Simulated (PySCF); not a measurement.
Bonds: Hf1-N2, Hf1-N8, Hf1-Cl14, Hf1-Cl15, Hf1-Cl16, Hf1-Cl17, N2-C3, C3-C4, N8-C9, C9-C10. C4 carries H5, H6, H7; C10 carries H11, H12, H13.

Geometry: PBE0-D3(BJ)/def2-SVP; GIAO shifts from PySCF 2.14.0 with density-fitted response routines, gas phase, scalar relativity only through the core potential, averaged over equivalent atoms.

At PBE0/pcSseg-1 (def2-TZVP on Hf) (268 basis functions, 5.1 min wall time on 1 thread of an Intel Xeon, shared host):
```
               atoms  δ (ppm)
               N2/N8    249.5
               C3/C9    128.0
              C4/C10      1.4
H5/H6/H7/H11/H12/H13     2.27
 Cl14/Cl15/Cl16/Cl17    399.2
```

Shifts are taken against calculated references (same method and geometry level): NH3 for $^{15}$N (265.67 ppm); $^{13}$C (184.41 ppm), $^{1}$H (31.27 ppm) vs TMS; $^{35}$Cl (943.27 ppm) against HCl.

**Question.** Predict the values at B3LYP/pcSseg-1 (def2-TZVP on Hf) on the same geometry.

**Answer.** 
```tsv
atoms	δ at B3LYP/pcSseg-1 (def2-TZVP on Hf)	change
N2/N8	252.3	+2.8
C3/C9	126.8	-1.2
C4/C10	0.7	-0.7
H5/H6/H7/H11/H12/H13	2.26	-0.01
Cl14/Cl15/Cl16/Cl17	411.7	+12.5
```

Referencing at the same level of theory: NH3 for $^{15}$N (σ = 263.54 ppm); TMS for $^{13}$C (σ = 179.24 ppm) and $^{1}$H (σ = 31.38 ppm); $^{35}$Cl (σ = 930.46 ppm) vs HCl.

The largest change is at Cl14/Cl15/Cl16/Cl17 (chlorine bonded to Hf). Cost: 268 basis functions, 3.6 min wall time on 1 thread of an Intel Xeon, shared host.

Hf is described by an effective core potential, so it has no shielding of its own here; spin–orbit effects on the atoms bonded to it, which can be large, are absent, and the values of these neighbours are rough. Experimental scales use liquid or dissolved standards, which lie at an offset from isolated NH3 (liquid NH3: subtract about 20 ppm). Unscaled 15N shifts of sp2 nitrogen come out 20 to 40 ppm too high even then.
